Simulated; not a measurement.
Reactions of C2H8BFSi (`B[SiH](C)CF`).

Isolated molecules relaxed with PBE0-D4/def2-TZVP; ΔE leaves out vibrations. CCSD(T)/CBS adds triple-zeta CCSD(T) − MP2 to the extrapolated MP2 energy (def2 sets, frozen cores). This one scheme is used for every species. Each species was taken in one conformer, which may not be the lowest.

Problem. Order these by ΔE at CCSD(T)/CBS, lowest first. (Best estimate.)
A. `B[SiH](C)CF` + `N[SiH2][SiH](F)[SiH3]` → `C[SiH]([SiH3])CF` + `B[SiH](F)[SiH2]N`
B. `B[SiH](C)CF` + `C=C(N)[SiH3]` → `B[SiH](C)[SiH3]` + `C=C(N)CF`
C. `B[SiH](C)CF` + HCl → `B[SiH](C)Cl` + `CF`
D. `B[SiH](C)CF` + `CBN` → `CBNCF` + `B[SiH2]C`
E. `B[SiH](C)CF` + `CN(C)[SiH3]` → `BN(C)C` + `C[SiH]([SiH3])CF`
F. `B[SiH](C)CF` + `CNCF` → `BN(C)CF` + `C[SiH2]CF`
G. `B[SiH](C)CF` + BH₃ → `B[SiH](B)CF` + CH₄

Solution. F (-40.7 kcal/mol), E (-34.7 kcal/mol), C (-28.8 kcal/mol), B (-4.6 kcal/mol), A (-1.7 kcal/mol), G (+1.1 kcal/mol), D (+4.1 kcal/mol).

Largest T1 diagnostic: 0.014, for `B[SiH](B)CF`.

Wall times of runs on species here: PBE0-D4/def2-TZVP vibrational analysis (14 runs), 1.5 s to 5 min each. They ran on 2 to 4 threads of various AMD EPYC, Arm Neoverse and Intel Xeon processors (where recorded). Some shared hosts; development build.
